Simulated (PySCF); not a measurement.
I₃Zr, charge +3, singlet, geometry from GFN2-xTB of the parent state (such geometries of metal compounds can be far from the true shape) (the multiplicity is a formal guess) (all electrons, no relativity); PBE/3-21G (PySCF).

Input for PySCF:
```python
from pyscf import gto, scf, dft

mol = gto.Mole()
mol.atom = '''
    Zr   -0.39336319    0.40525880    0.89381686
    I    -1.84730484   -1.56262782   -0.41912409
    I     0.06718708    2.11587631   -1.24441120
    I     2.07699564   -0.85910419    0.98895652
'''
mol.basis = '3-21g'
mol.charge = 3
mol.verbose = 4
mol.build()

mf = dft.RKS(mol)
mf.xc = 'pbe'
mf.kernel()
mf.analyze()
```

Q: Predict the main parts of the log of this PySCF run.

A: 
```
PySCF version 2.14.0

[INPUT] verbose = 4
[INPUT] num. atoms = 4
[INPUT] num. electrons = 196
[INPUT] charge = 3
[INPUT] spin (= nelec alpha-beta = 2S) = 0
[INPUT] symmetry False subgroup None
[INPUT] Mole.unit = angstrom
[INPUT] Symbol           X                Y                Z      unit          X                Y                Z       unit  Magmom
[...]
nuclear repulsion = 2266.72486833897
number of shells = 53
number of NR pGTOs = 324
number of NR cGTOs = 129
basis = 3-21g
ecp = {}

******** <class 'pyscf.dft.rks.RKS'> ********
method = RKS
initial guess = minao
damping factor = 0
level_shift factor = 0
DIIS = <class 'pyscf.scf.diis.CDIIS'>
diis_start_cycle = 1
diis_space = 8
diis_damp = 0
SCF conv_tol = 1e-09
SCF conv_tol_grad = None
SCF max_cycles = 50
direct_scf = True
direct_scf_tol = 1e-13
XC library pyscf.dft.libxc version 7.1.2
    S. Lehtola, C. Steigemann, M. J. T. Oliveira, and M. A. L. Marques,  SoftwareX 7, 1–5 (2018)
XC functionals = pbe
    J. P. Perdew, K. Burke, and M. Ernzerhof,  Phys. Rev. Lett. 77, 3865 (1996)
    J. P. Perdew, K. Burke, and M. Ernzerhof,  Phys. Rev. Lett. 78, 1396 (1997)
    J. P. Perdew, K. Burke, and M. Ernzerhof,  Phys. Rev. Lett. 77, 3865 (1996)
    J. P. Perdew, K. Burke, and M. Ernzerhof,  Phys. Rev. Lett. 78, 1396 (1997)
radial grids:
    Treutler-Ahlrichs [JCP 102, 346 (1995); DOI:10.1063/1.469408] (M4) radial grids

becke partition: Becke, JCP 88, 2547 (1988); DOI:10.1063/1.454033
pruning grids: <function nwchem_prune>
grids dens level: 3
symmetrized grids: False
atomic radii adjust function: <function treutler_atomic_radii_adjust>
small_rho_cutoff = 0
Set gradient conv threshold to 3.16228e-05
Initial guess from minao.
tot grids = 88264
init E= -24135.5037103003
[...]
cycle= 1 E= -24190.6703040048  delta_E= -55.2  |g|= 0.256  |ddm|= 3.84

WARN: HOMO -0.792458894473061 == LUMO -0.792456796104458

cycle= 2 E= -24190.6265254752  delta_E= 0.0438  |g|= 0.261  |ddm|= 3.19
[...]
cycle= 3 E= -24190.1901698734  delta_E= 0.436  |g|= 0.796  |ddm|= 3.15
[...]
cycle= 4 E= -24190.5958712829  delta_E= -0.406  |g|= 0.363  |ddm|= 2.34
[...]
cycle= 5 E= -24190.5948873177  delta_E= 0.000984  |g|= 0.351  |ddm|=  2.7
[...]
cycle= 6 E= -24190.666434832  delta_E= -0.0715  |g|= 0.211  |ddm|= 2.42
[...]
cycle= 7 E= -24190.5930979008  delta_E= 0.0733  |g|= 0.328  |ddm|= 2.54
[...]
cycle= 8 E= -24190.6666416405  delta_E= -0.0735  |g|= 0.199  |ddm|= 2.86

WARN: HOMO -0.768754152845892 == LUMO -0.767863300935661

[...]
[...]
cycle= 34 E= -24190.6632845085  delta_E= -0.0469  |g|= 0.204  |ddm|= 2.44
[...]
cycle= 35 E= -24190.6873609841  delta_E= -0.0241  |g|= 0.107  |ddm|= 1.31
[...]
cycle= 36 E= -24190.626129243  delta_E= 0.0612  |g|= 0.264  |ddm|= 1.94
[...]
cycle= 37 E= -24190.6671562373  delta_E= -0.041  |g|= 0.18  |ddm|= 0.897

WARN: HOMO -0.768440276426989 == LUMO -0.767895064558517

cycle= 38 E= -24190.6194744174  delta_E= 0.0477  |g|= 0.283  |ddm|= 2.89
[...]
cycle= 39 E= -24190.5911950093  delta_E= 0.0283  |g|= 0.322  |ddm|= 3.02
[...]
cycle= 40 E= -24190.6123203044  delta_E= -0.0211  |g|= 0.307  |ddm|=  2.4

WARN: HOMO -0.768828374145172 == LUMO -0.768362007685743

cycle= 41 E= -24190.6340257534  delta_E= -0.0217  |g|= 0.247  |ddm|= 2.81
[...]
cycle= 42 E= -24190.6250200242  delta_E= 0.00901  |g|= 0.28  |ddm|= 2.35
[...]
cycle= 43 E= -24190.622569132  delta_E= 0.00245  |g|= 0.299  |ddm|= 2.57
[...]
cycle= 44 E= -24190.6573521064  delta_E= -0.0348  |g|= 0.253  |ddm|= 0.684
[...]
cycle= 45 E= -24190.6890826371  delta_E= -0.0317  |g|= 0.0875  |ddm|= 0.734

WARN: HOMO -0.769089609272361 == LUMO -0.76841589350917

cycle= 46 E= -24190.6443784825  delta_E= 0.0447  |g|= 0.236  |ddm|= 2.01
[...]
cycle= 47 E= -24190.6190323607  delta_E= 0.0253  |g|= 0.287  |ddm|= 3.03
[...]
cycle= 48 E= -24190.6653519789  delta_E= -0.0463  |g|= 0.19  |ddm|= 3.05
[...]
cycle= 49 E= -24190.617032045  delta_E= 0.0483  |g|= 0.293  |ddm|= 2.79

WARN: HOMO -0.768954835112099 == LUMO -0.768070571085289

cycle= 50 E= -24190.623365105  delta_E= -0.00633  |g|= 0.279  |ddm|= 2.47
SCF not converged.
SCF energy = -24190.623365105
**** SCF Summaries ****
Total Energy =                      -24190.623365104958793
Nuclear Repulsion Energy =            2266.724868338974829
One-electron Energy =               -37722.032243206340354
Two-electron Energy =                11264.684009762406276
Two-electron Coulomb Energy =        11903.221647061982367
DFT Exchange-Correlation Energy =     -638.537637299576318
HOMO-LUMO gap [eV] =                     0.024062049777132
**** MO energy ****
[...]
 ** Mulliken pop on meta-lowdin orthogonal AOs  **
 ** Mulliken pop  **
 ** Mulliken atomic charges  **
charge of    0Zr =      0.97168
charge of    1I =      1.18722
charge of    2I =      0.48410
charge of    3I =      0.35700

WARN: System has nonzero charge 3; the dipole moment is origin-dependent.
Location of origin: [0. 0. 0.]

Dipole moment(X, Y, Z, Debye): -9.56589, -2.62468,  2.70216
```

The run did not converge; its last values are not results.
